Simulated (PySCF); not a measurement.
Computed IR spectrum (relative IR intensity) of a molecule C₂H₄BNO₂. Coordinates come from a PBE-D3(BJ)/def2-SVP optimisation. The values are those of a single conformer. Computed with PBE-D3(BJ)/def2-SVP run with PySCF. No scaling factor is applied to the harmonic values.

```
ν (cm⁻¹)  relative intensity
--------  ------------------
345                      3.1
535                       29
636                       11
851                      3.4
930                       60
973                      4.3
1032                     4.6
1188                      14
1262                     7.6
1333                     6.9
1393                     5.5
1486                     100
1591                     2.3
2965                     6.5
3011                     2.6
3080                     4.8
3729                      19
```

Q: Which structure fits?
A) OB1C=NCO1
B) NB1OC=CO1
C) C=C1OB(N)O1
D) OB1CN=CO1

A: A, OB1C=NCO1
